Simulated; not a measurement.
Task: The nobelium ion No65+, configuration [Kr] 4d1 (the NIST ground configuration). All-electron calculation, scalar-relativistic Kohn-Sham, PBE, spin-polarised, spherical densities, finite nucleus; open shells are filled with parallel spins first (spin-orbit coupling, left out, can overturn this in heavy ions); Fermi nuclear charge, rms radius 5.9 fm (estimated from 0.836 A^(1/3) + 0.57 fm). Program: a radial shooting solver on a logarithmic mesh with Libxc functionals. Some entries of the table are withheld. Estimate them.

orbital,occ.,eigenvalue (eV),<r^2> (bohr^2),<r> (bohr)
1s up,1,-153973.5,0.0001927,0.01161
1s down,1,-153973.5,0.0001927,0.01161
2s up,1,-33233.63,0.002832,0.04865
2s down,1,-33231.81,0.002832,0.04865
2p up,3,-27278.08,0.002698,0.04685
2p down,3,-27276.44,0.002698,0.04685
3s up,1,-11475.55,0.01778,0.1245
3s down,1,-11474.57,0.01778,0.1245
3p up,3,-9840.271,0.01975,0.1305
3p down,3,-9839.164,0.01975,0.1305
3d up,5,-8687.857,0.01642,0.1189
3d down,5,-8686.213,0.01641,0.1189
4s up,1,-5468.412,0.06980,(1)
4s down,1,-5463.187,0.06981,(2)
4p up,3,-4867.571,(3),0.2646
4p down,3,-4862.413,(4),0.2646
4d up,1,-4408.528,(5),0.2622
4d down,0,-4403.373,(6),0.2622

Result: 
(1) 4s up <r> (bohr): 0.2489
(2) 4s down <r> (bohr): 0.2489
(3) 4p up <r^2> (bohr^2): 0.07935
(4) 4p down <r^2> (bohr^2): 0.07938
(5) 4d up <r^2> (bohr^2): 0.07868
(6) 4d down <r^2> (bohr^2): 0.07871

The calculation behind this took 0.2 s on one thread (processor not recorded).
